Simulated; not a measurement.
Reaction (ligand exchange at the Al–O bond): `N=C[O][AlH2]` + `O[SiH](O)O` → `O[SiH](O)[O][AlH2]` + `N=CO`

Program: an electronic-structure code. Geometries: PBE0-D4/def2-TZVP. ΔE: electronic, gas phase. CCSD(T)/CBS is the MP2 limit (def2-TZVPP, def2-QZVPP) plus CCSD(T) − MP2 in def2-TZVPP, frozen cores. This one scheme is used for every species. DFT in def2-TZVPP. One conformer a species, not always the lowest.

**Question.** Is it downhill or uphill in electronic energy at CCSD(T)/CBS, and by how much? (Best estimate.)

**Answer.** The program gave: Downhill: ΔE = -0.43 eV.

**Question.** What do these levels give: PBE0-D4, MP2/def2-TZVPP, SCS-MP2/def2-TZVPP, CCSD/def2-TZVPP, MP2/def2-QZVPP, CCSD/CBS(def2)? (Estimate.)

**Answer.** The program gave: PBE0-D4 -0.44, MP2/def2-TZVPP -0.44, SCS-MP2/def2-TZVPP -0.44, CCSD/def2-TZVPP -0.44, MP2/def2-QZVPP -0.44, CCSD/CBS(def2) -0.44 eV.

Largest T1 diagnostic among the species: 0.015.

In def2-TZVPP, CCSD(T) changes the Hartree–Fock value by +0.05 eV (the triples alone add +0.01 eV) and MP2 changes it by +0.04 eV.

Wall times of runs on species here (6 to 10 atoms): PBE0-D4/def2-TZVPP single point (4 runs), 0.85 to 2.9 s each on 2 to 4 threads; CCSD(T)/def2-QZVPP single point, 9.2 min on 2 threads. They ran on Arm Neoverse V1 or Arm Neoverse V2 (where recorded). Some hosts were shared, and the program was a development build.
